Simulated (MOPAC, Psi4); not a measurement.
Relaxed torsion scan: SMILES COc1ccccc1CC (C9H12O), singlet. Scanned: dihedral C1–C2–C3–C4; all other coordinates were relaxed at GFN2-xTB. Points at φ and −φ are mirror images. Heavy atoms are numbered in the order of the SMILES CCc1ccccc1OC, hydrogens after them in the order of the atoms that carry them; the mirror image has the same energies with the sign of each dihedral reversed.

Computed with: PM7, restricted, heats of formation // GFN2-xTB (MOPAC); PM6, restricted, heats of formation // GFN2-xTB (MOPAC); PBE/def2-SVP // GFN2-xTB (Psi4).

Energies in kJ/mol, each method relative to its own lowest point.

```json
[
 {"φ / °": "-165", "PM7": "13.8", "PM6": "12.0", "PBE/def2-SVP": "20.0"},
 {"φ / °": "-150", "PM7": "11.3", "PM6": "9.3", "PBE/def2-SVP": "15.6"},
 {"φ / °": "-135", "PM7": "7.2", "PM6": "5.2", "PBE/def2-SVP": "9.0"},
 {"φ / °": "-120", "PM7": "2.4", "PM6": "1.7", "PBE/def2-SVP": "2.9"},
 {"φ / °": "-105", "PM7": "0.0", "PM6": "0.2", "PBE/def2-SVP": "0.0"},
 {"φ / °": "-90", "PM7": "0.0", "PM6": "0.0", "PBE/def2-SVP": "0.7"},
 {"φ / °": "-75", "PM7": "0.8", "PM6": "0.0", "PBE/def2-SVP": "3.0"},
 {"φ / °": "-60", "PM7": "1.9", "PM6": "0.3", "PBE/def2-SVP": "5.1"},
 {"φ / °": "-45", "PM7": "2.8", "PM6": "0.7", "PBE/def2-SVP": "6.0"},
 {"φ / °": "-30", "PM7": "2.9", "PM6": "1.0", "PBE/def2-SVP": "4.7"},
 {"φ / °": "-15", "PM7": "2.5", "PM6": "1.3", "PBE/def2-SVP": "2.3"},
 {"φ / °": "0", "PM7": "2.2", "PM6": "1.4", "PBE/def2-SVP": "1.2"},
 {"φ / °": "15", "PM7": "2.5", "PM6": "1.3", "PBE/def2-SVP": "2.3"},
 {"φ / °": "30", "PM7": "2.9", "PM6": "1.0", "PBE/def2-SVP": "4.7"},
 {"φ / °": "45", "PM7": "2.8", "PM6": "0.7", "PBE/def2-SVP": "6.0"},
 {"φ / °": "60", "PM7": "1.9", "PM6": "0.3", "PBE/def2-SVP": "5.1"},
 {"φ / °": "75", "PM7": "0.8", "PM6": "0.0", "PBE/def2-SVP": "3.0"},
 {"φ / °": "90", "PM7": "0.0", "PM6": "0.0", "PBE/def2-SVP": "0.7"},
 {"φ / °": "105", "PM7": "0.0", "PM6": "0.2", "PBE/def2-SVP": "0.0"},
 {"φ / °": "120", "PM7": "2.4", "PM6": "1.7", "PBE/def2-SVP": "2.9"},
 {"φ / °": "135", "PM7": "7.2", "PM6": "5.2", "PBE/def2-SVP": "9.0"},
 {"φ / °": "150", "PM7": "11.3", "PM6": "9.3", "PBE/def2-SVP": "15.6"},
 {"φ / °": "165", "PM7": "13.8", "PM6": "12.0", "PBE/def2-SVP": "20.0"},
 {"φ / °": "180", "PM7": "14.7", "PM6": "12.9", "PBE/def2-SVP": "21.5"}
]
```
